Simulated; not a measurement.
Reactions of `F[SiH](F)[SiH2]Cl`.

Isolated molecules relaxed with PBE0-D4/def2-TZVP; ΔE leaves out vibrations. CCSD(T)/CBS is the MP2 limit (def2-TZVPP, def2-QZVPP) plus CCSD(T) − MP2 in def2-TZVPP, frozen cores. This one scheme is used for every species. DFT in def2-TZVPP. For Br, Ge outer-core shells are correlated without core-valence functions, which leaves a few kJ/mol of doubt a bond. Scalar relativity is left out up to krypton. One conformer a species, not always the lowest. Close contacts that the SMILES don't draw, and that count in the energies: Br···B 2.28 Å in `BC(F)Br`.

| reaction | r2SCAN-D4 (kJ/mol) | HF/CBS(def2) (kJ/mol) |
| --- | --- | --- |
| `F[SiH](F)[SiH2]Cl` + `BN` → `BN[SiH2]Cl` + `F[SiH2]F` | -61 | -85 |
| `F[SiH](F)[SiH2]Cl` + `CO[SiH2]S` → `CO[SiH2]S[SiH](F)F` + `[SiH3]Cl` | -92 | -90 |
| `F[SiH](F)[SiH2]Cl` + `Cl[SiH2][NH][GeH2][Cl]` → `F[Si](F)(Cl)[SiH2]Cl` + `Cl[SiH2][NH][GeH3]` | -29 | -14 |
| `F[SiH](F)[SiH2]Cl` + `O[SiH](O)O` → `O[SiH](O)O[SiH](F)F` + `[SiH3]Cl` | -156 | -189 |
| `F[SiH](F)[SiH2]Cl` → `F[Si]F` + `[SiH3]Cl` | 142 | 116 |
| `F[SiH](F)[SiH2]Cl` + `C#CC#CC` → `CC#C[SiH2]Cl` + `C#C[SiH](F)F` | -77 | -115 |
| `F[SiH](F)[SiH2]Cl` + `C=CC` → `C=CC[SiH2]Cl` + `F[SiH2]F` | -17 | -23 |
| `F[SiH](F)[SiH2]Cl` + `BC([SiH3])Br` → `F[SiH]([SiH3])[SiH2]Cl` + `BC(F)Br` | 203 | 256 |
| `F[SiH](F)[SiH2]Cl` → `F[SiH2]Cl` + `F[SiH]` | 219 | 180 |
| `F[SiH](F)[SiH2]Cl` + `[OH][GeH3]` → `F[SiH](F)[O][GeH3]` + `[SiH3]Cl` | -158 | -194 |

Question: Give the CCSD(T)/CBS values in the same order. (An estimate is asked.)

Answer: the program gave: -71, -93, -26, -161, 124, -100, -23, 228, 197, -165 kJ/mol.

Largest T1 diagnostic: 0.015, for `F[SiH]`.

Wall times of runs on species here (3 to 13 atoms): PBE0-D4/def2-TZVPP single point (25 runs), 0.4 to 6.5 s each on 2 to 4 threads, plus one NVIDIA H100 GPU for 3 of the runs; PBE0-D4/def2-TZVP vibrational analysis (20 runs), 3.7 s to 3.6 min each on 2 to 4 threads, plus one NVIDIA H100 GPU for 2 of the runs. They ran on various AMD EPYC, Arm Neoverse and Intel Xeon processors (where recorded). Some hosts and some GPUs were shared, and the program was a development build.
